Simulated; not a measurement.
Species: Db. Configuration: [Rn] 5f14 6d3 7s2. All-electron calculation, scalar-relativistic Kohn-Sham, PBE, spin-unpolarised, spherical densities, finite nucleus; Fermi nuclear charge, rms radius 5.96 fm (estimated from 0.836 A^(1/3) + 0.57 fm); hard spherical wall at 7 bohr. Program: a radial shooting solver on a logarithmic mesh with Libxc functionals.

Local quantities along the radius. ELF = 1/(1 + alpha^2) is the electron localisation function; alpha = (tau - tau_W)/tau_unif compares the Pauli kinetic energy density with that of the uniform gas. tau is taken from the large components.

```
   r/bohr * ELF (the largest magnitude, 1, reaches the edge; | marks zero)
0.0004779 |                                                      *
0.0005564 |                                                      *
0.0006477 |                                                      *
 0.000754 |                                                      *
0.0008778 |                                                      *
 0.001022 |                                                      *
  0.00119 |                                                      *
 0.001385 |                                                      *
 0.001612 |                                                      *
 0.001877 |                                                      *
 0.002185 |                                                      *
 0.002544 |                                                      *
 0.002961 |                                                      *
 0.003448 |                                                      *
 0.004014 |                                                      *
 0.004672 |                                                     *
 0.005483 |                                                    *
 0.006383 |                                                   *
 0.007431 |                                                *
 0.008651 |                                          *
  0.01007 |                                  *
  0.01172 |                         *
  0.01365 |                   *
  0.01589 |                 *
   0.0185 |                    *
  0.02153 |                           *
  0.02507 |                                  *
  0.02919 |                                       *
  0.03398 |                                        *
  0.03955 |                                      *
  0.04605 |                              *
  0.05361 |                      *
  0.06241 |                  *
  0.07265 |                      *
  0.08458 |                               *
  0.09846 |                                     *
   0.1146 |                                    *
   0.1334 |                           *
   0.1553 |                  *
   0.1809 |                   *
   0.2105 |                              *
   0.2451 |                                     *
   0.2853 |                                     *
   0.3322 |                           *
   0.3867 |                *
   0.4502 |                  *
   0.5241 |                             *
   0.6101 |                                  *
    0.716 |                                *
   0.8335 |                           *
   0.9704 |                         *
     1.13 |                         *
    1.315 |                          *
    1.531 |                        *
    1.782 |                   *
    2.075 |               *
    2.416 |              *
    2.812 |                  *
    3.274 |                     *
    3.811 |                     *
    4.437 |               *
    5.165 |      *
    6.013 |*
```

On this mesh the ELF has minima near r = 0.016, 0.062, 0.16, 0.39, 2.4 bohr, which separate the shells, and maxima near 0.034 (0.75), 0.098 (0.69), 0.25 (0.70), 0.61 (0.64), 1.3 (0.50), 3.3 (0.41).

The calculation behind this took 0.25 s of wall time on one thread of Arm Neoverse N1. The host was shared, so the time is rough.
